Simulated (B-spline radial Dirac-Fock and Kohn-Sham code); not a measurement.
## Core and valence levels of Hs³³⁺

System: the Hs³³⁺ ion, [Xe] 4f14 5d7 (predicted ground configuration); nuclear rms radius 5.9666 fm (A = 269).

The computed values come from a radial B-spline solver: Dirac-Fock (average of configuration) total-energy differences with a finite nucleus, the Breit interaction including its frequency dependence, and self-energy and vacuum-polarisation corrections. Electron correlation is not included. Energies are counted from the vacuum level. Subshells whose hole state is unreliable or did not converge are left out.

All terms are in eV, carry their sign (relaxation lowers the binding energy) and add up to the binding energy; ⟨r⟩ is the mean radius of the orbital in the initial state.

```csv
subshell,−ε (Koopmans),relaxation,Gaunt,retardation,self-energy,vacuum polarisation,binding energy,⟨r⟩ (bohr)
K (1s),175493.3,-107.65,-950.66,92.30,-684.17,223.43,174066.6,0.011
L1 (2s),36061.6,-57.35,-128.70,10.89,-126.99,41.47,35800.9,0.043
L2 (2p1/2),35019.1,-64.88,-212.43,16.41,-24.22,8.99,34743.0,0.034
L3 (2p3/2),26181.1,-54.21,-119.94,31.49,-11.53,-1.10,26025.8,0.047
M1 (3s),10397.6,-27.43,-28.10,2.63,-29.59,9.99,10325.1,0.114
M2 (3p1/2),9910.2,-29.52,-44.82,2.69,-6.47,2.42,9834.5,0.106
M3 (3p3/2),7771.6,-24.08,-24.85,6.83,-3.36,-0.35,7725.8,0.128
M5 (3d5/2),6647.3,-26.66,-13.95,2.23,0.65,-0.36,6609.2,0.116
N1 (4s),3652.1,-8.65,-7.64,0.76,-8.43,2.87,3631.0,0.244
N2 (4p1/2),3418.6,-9.03,-11.99,0.71,-1.71,0.69,3397.2,0.239
N3 (4p3/2),2805.1,-6.70,-6.16,1.86,-0.86,-0.13,2793.1,0.279
N5 (4d5/2),2338.9,-6.76,-2.74,0.47,0.24,-0.12,2330.0,0.282
N6 (4f5/2),1865.8,-8.00,-0.96,-0.03,0.49,-0.10,1857.2,0.261
N7 (4f7/2),1835.8,-7.67,-0.29,-0.01,0.38,-0.10,1828.1,0.266
O1 (5s),1596.5,-1.46,-2.44,0.24,-2.63,0.90,1591.1,0.473
O2 (5p1/2),1487.5,-1.49,-3.63,0.21,-0.51,0.21,1482.3,0.479
O3 (5p3/2),1296.3,-1.03,-1.89,0.60,-0.26,-0.05,1293.7,0.542
"O4,5 (5d)",1114.7,-0.92,-0.93,0.15,0.11,-0.04,1113.1,0.576
```

For the deepest level, K (1s), the Breit terms make up -0.493 % of the binding energy, QED -0.265 % and orbital relaxation -0.062 %.

Spin-orbit splittings: 2p 8717.2 eV, 3p 2108.7 eV, 4p 604.1 eV, 4f 29.17 eV, 5p 188.6 eV.

Going to the tabulated ground configuration of the next ion removes an electron from O4,5 (5d), computed at 1113.1 eV. NIST lists 1101 ± 5 eV as the ionisation energy of this species (theoretical), -12.10 eV from the computed value. Where a p, d or f shell is open in either ion the computed value averages over both j values and all terms, while the table refers to the lowest levels; that difference holds spin-orbit splitting (largest in heavy or highly charged ions), term energies where several electrons share open shells, and correlation, and it can reach 10 % or more.
